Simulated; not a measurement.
A set of 12 reactions (ligand exchange), with CCSD(T)/CBS values in kJ/mol:

```
                                                                                 reaction      ΔE
                                 `[BH2][GaH][SiH3]` + `CCNC` → `BN(C)CC` + `[SiH3][GaH2]`  -161.9
                `OC(F)([SiH3])[SeH]` + `N[SiH](F)Br` → `F[SiH](Br)N[SiH3]` + `OC(F)[SeH]`   -84.0
                       `C[SiH](F)[ZnH]` + `O[SiH](O)S` → `C[SiH](F)S[SiH](O)O` + `[ZnH2]`   -79.9
                          `BC(F)[SiH2][SiH3]` + `O[Si]S` → `[SiH3]O[Si]S` + `BC(F)[SiH3]`   -99.2
     `BC(F)[SiH2][SiH3]` + `C[O][Al]([OH])[F]` → `C[O][Al]([F])[O][SiH3]` + `BC(F)[SiH3]`  -105.7
                                    `[SiH3]C1C=N1` + `O[Si]S` → `[SiH3]O[Si]S` + `C1=NC1`  -109.6
                            `N[CH]([SiH3])[SbH2]` + `NC=O` → `O=C[NH][SbH2]` + `NC[SiH3]`   -20.9
           `C=C[SiH2]N[SiH](Cl)Cl` + `[OH][GeH3]` → `Cl[SiH](Cl)[O][GeH3]` + `C=C[SiH2]N`   -52.8
                                 `C=C[SiH2][SiH2]S` + H₂Se → `S[SiH2][SeH]` + `C=C[SiH3]`   -60.0
                        `O[SiH2]SBF` + `F[Si](S)(Cl)Cl` → `O[SiH2]S[Si](F)(Cl)Cl` + `FBS`   -13.7
              `[AlH2][SiH2][SiH3]` + `CC1N[SiH2]1` → `CC1[SiH2]N1[SiH3]` + `[AlH2][SiH3]`   -55.6
`[OH][Al]([O][SiH3])[O][SiH3]` + `C[AsH]C` → `C[As](C)[SiH3]` + `[OH][Al]([OH])[O][SiH3]`    79.3
```

Gas-phase electronic energies from the program, PBE0-D4/def2-TZVP geometries. CCSD(T)/CBS is the MP2 limit (def2-TZVPP, def2-QZVPP) plus CCSD(T) − MP2 in def2-TZVPP, frozen cores. This one scheme is used for every species. Functionals use def2-TZVPP. B3LYP here is the variant with VWN-RPA as its local correlation; programs differ in this. Elements past krypton have def2 core potentials. For As, Br, Ga, Ge, Sb, Se outer-core shells are correlated without core-valence functions, which leaves a few kJ/mol of doubt a bond. Scalar relativity is left out up to krypton. Each species was taken in one conformer, which may not be the lowest.

(1) Give the mean, mean absolute and largest difference (level minus CCSD(T)/CBS, kJ/mol) for: r2SCAN-D4, PBE0-D4, B3LYP-D4, ωB97X-V, PBE, r2SCAN, PBE0, B3LYP, HF/def2-TZVPP, CCSD/def2-TZVPP, CCSD(T)/def2-TZVPP, HF/def2-QZVPP, MP2/def2-QZVPP, MP2/CBS(def2). (Estimate.)

The largest T1 diagnostic in the set is 0.017, for `O=C[NH][SbH2]` (customary mark 0.02).

CCSD(T)/CBS is a level of theory with its own doubt, and the functionals carry their triple-zeta basis error, so these figures describe this set and don't rank the functionals.

Answers

(1) The program gave:
```
             level   mean  mean absolute  largest
         r2SCAN-D4    1.8            3.8      8.8
           PBE0-D4    5.5            7.8     19.4
          B3LYP-D4   -0.7            2.0      4.8
           ωB97X-V    0.0            1.7     -5.9
               PBE    9.6           12.6     28.0
            r2SCAN    1.8            3.4      9.8
              PBE0    5.7            7.5     18.3
             B3LYP   -0.2            5.2     14.3
     HF/def2-TZVPP  -11.1           20.4    -39.3
   CCSD/def2-TZVPP   -1.7            3.7      8.2
CCSD(T)/def2-TZVPP   -0.6            1.6     -3.5
     HF/def2-QZVPP  -11.8           21.5    -41.9
    MP2/def2-QZVPP   -4.0            5.0     -9.5
     MP2/CBS(def2)   -3.5            4.5     -8.8
```

Wall times of runs on species here (3 to 15 atoms): PBE0-D4/def2-TZVPP single point (44 runs), 0.3 to 12 s each on 2 to 8 threads, plus one NVIDIA H100 GPU for 4 of the runs; B3LYP-D4/def2-TZVPP single point (44 runs), 0.4 to 17 s each on 2 to 8 threads, plus one NVIDIA H100 GPU for 4 of the runs; wB97X-V/def2-TZVPP single point (44 runs), 0.75 to 28 s each on 2 to 8 threads, plus one NVIDIA H100 GPU for 4 of the runs; CCSD(T)/def2-QZVPP single point (10 runs), 3.9 s to 9 min each on 2 to 4 threads, plus one NVIDIA H100 GPU for 6 of the runs; PBE0-D4/def2-TZVP relaxation (44 runs), 1.9 s to 2 min each on 2 to 8 threads, plus one NVIDIA H100 GPU for 5 of the runs; PBE0-D4/def2-TZVP vibrational analysis (31 runs), 4.5 s to 17 min each on 2 to 8 threads. They ran on various AMD EPYC, Arm Neoverse and Intel Xeon processors (where recorded). Some hosts and some GPUs were shared with other jobs. The program was a development build.
